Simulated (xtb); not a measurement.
C$_{4}$H$_{10}$BO$_{2}$, charge +1, singlet, from a rough starting geometry (a state made from the parent by changing its charge); xtb 6.7.1 with GFN2-xTB.

xtb was given this input:
```
$ xtb mol.xyz --gfn 2 --chrg 1 --opt vtight --json

# file mol.xyz
17

C      3.29827880     0.43379847     0.23131265
C      2.45118840    -0.69088259    -0.30744233
O      1.10984187    -0.50194850    -0.12296558
B     -0.05311871    -0.05234941    -0.31240533
O     -1.15457689     0.35482751    -0.49334159
C     -2.57077184     0.57701797    -0.55158147
C     -3.23441493    -0.28036742     0.71255733
H      3.03387601     1.32249027    -0.27032991
H      3.08905625     0.50664601     1.30550047
H      4.35329197     0.23595045     0.03638468
H      2.72714675    -1.67654052     0.21450405
H      2.66141731    -0.82034763    -1.45628180
H     -2.76135675     1.58485355    -0.37482307
H     -2.99690243     0.17185551    -1.38293646
H     -3.06619159    -1.28113986     0.56240607
H     -2.72353308     0.04916666     1.60619842
H     -4.20973133    -0.04231216     0.76209819
```

Predict the main parts of the log of this xtb run.


```
   ID    Z sym.   atoms
    1    6 C      1, 2, 6, 7
    2    8 O      3, 5
    3    5 B      4
    4    1 H      8-17

           -------------------------------------------------
          |                Calculation Setup                |
           -------------------------------------------------

           -------------------------------------------------
          |                 G F N 2 - x T B                 |
           -------------------------------------------------

          ...................................................
          :                      SETUP                      :
          :.................................................:
          :  # basis functions                  38          :
          :  # atomic orbitals                  38          :
          :  # shells                           24          :
          :  # electrons                        40          :
          :  max. iterations                   250          :
          :  Hamiltonian                  GFN2-xTB          :
          :  restarted?                      false          :
          :  GBSA solvation                  false          :
          :  PC potential                    false          :
          :  electronic temp.          300.0000000     K    :
          :  accuracy                    1.0000000          :
          :  -> integral cutoff          0.2500000E+02      :
          :  -> integral neglect         0.1000000E-07      :
          :  -> SCF convergence          0.1000000E-05 Eh   :
          :  -> wf. convergence          0.1000000E-03 e    :
          :  Broyden damping             0.4000000          :
          :  net charge                          1          :
          :  unpaired electrons                  0          :
          ...................................................

 iter      E             dE          RMSdq      gap      omega  full diag
   1    -22.8445300 -0.228445E+02  0.616E+00    8.71       0.0  T
   2    -22.9663686 -0.121839E+00  0.405E+00    6.39       1.0  T
   3    -22.9679682 -0.159954E-02  0.156E+00    7.05       1.0  T
   4    -22.9743726 -0.640443E-02  0.429E-01    6.31       1.0  T
   5    -22.9772353 -0.286270E-02  0.262E-01    6.63       1.0  T
   6    -22.9773501 -0.114827E-03  0.100E-01    6.61       1.0  T
   7    -22.9774726 -0.122474E-03  0.187E-02    6.55       1.3  T
   8    -22.9774749 -0.225799E-05  0.720E-03    6.56       3.4  T
[...]
 * total energy  :   -22.6823713 Eh     change       -0.2292741E-05 Eh
 * total energy  :   -22.6823846 Eh     change       -0.1329407E-04 Eh
 * total energy  :   -22.6823892 Eh     change       -0.4613233E-05 Eh
 * total energy  :   -22.6823909 Eh     change       -0.1681071E-05 Eh
 * total energy  :   -22.6823931 Eh     change       -0.2241645E-05 Eh
 * total energy  :   -22.6823947 Eh     change       -0.1616833E-05 Eh
 * total energy  :   -22.6823959 Eh     change       -0.1143211E-05 Eh
 * total energy  :   -22.6823966 Eh     change       -0.6778845E-06 Eh
 * total energy  :   -22.6823969 Eh     change       -0.3672487E-06 Eh
 * total energy  :   -22.6823972 Eh     change       -0.2466079E-06 Eh
 * total energy  :   -22.6823974 Eh     change       -0.1992007E-06 Eh
 * total energy  :   -22.6823974 Eh     change       -0.3342555E-07 Eh
   *** GEOMETRY OPTIMIZATION CONVERGED AFTER 31 ITERATIONS ***
         :: total energy             -22.682397406928 Eh    ::
[...]

Wiberg/Mayer (AO) data.
largest (>0.10) Wiberg bond orders for each atom

 ---------------------------------------------------------------------------
     #   Z sym  total        # sym  WBO       # sym  WBO       # sym  WBO
 ---------------------------------------------------------------------------
     1   6 C    3.976 --     2 C    1.017     9 H    0.981     8 H    0.981
                            10 H    0.968
     2   6 C    3.836 --     1 C    1.017    11 H    0.956    12 H    0.956
                             3 O    0.859
     3   8 O    2.683 --     4 B    1.634     2 C    0.859     5 O    0.144
     4   5 B    3.424 --     5 O    1.635     3 O    1.634
     5   8 O    2.684 --     4 B    1.635     6 C    0.859     3 O    0.144
     6   6 C    3.836 --     7 C    1.017    13 H    0.956    14 H    0.956
                             5 O    0.859
     7   6 C    3.976 --     6 C    1.017    16 H    0.981    15 H    0.981
                            17 H    0.968
     8   1 H    0.994 --     1 C    0.981
     9   1 H    0.994 --     1 C    0.981
    10   1 H    0.989 --     1 C    0.968
    11   1 H    0.986 --     2 C    0.956
    12   1 H    0.987 --     2 C    0.956
    13   1 H    0.986 --     6 C    0.956
    14   1 H    0.987 --     6 C    0.956
    15   1 H    0.994 --     7 C    0.981
    16   1 H    0.994 --     7 C    0.981
    17   1 H    0.989 --     7 C    0.968
 ---------------------------------------------------------------------------

Topologies differ in total number of bonds
Writing topology from bond orders to xtbtopo.mol

molecular dipole:
                 x           y           z       tot (Debye)
 q only:       -0.024      -0.108      -0.372
   full:       -0.028      -0.127      -0.448       1.185
molecular quadrupole (traceless):
                xx          xy          yy          xz          yz          zz
 q only:       22.122      -4.769     -10.591      -0.469       0.006     -11.531
  q+dip:       18.374      -5.162      -8.951      -0.082       0.154      -9.423
   full:       18.292      -4.303      -8.967      -0.283       0.137      -9.325

optimized geometry written to: xtbopt.xyz

           -------------------------------------------------
          | TOTAL ENERGY              -22.682397406928 Eh   |
          | GRADIENT NORM               0.000042403262 Eh/α |
          | HOMO-LUMO GAP               6.735876015606 eV   |
           -------------------------------------------------

normal termination of xtb
```
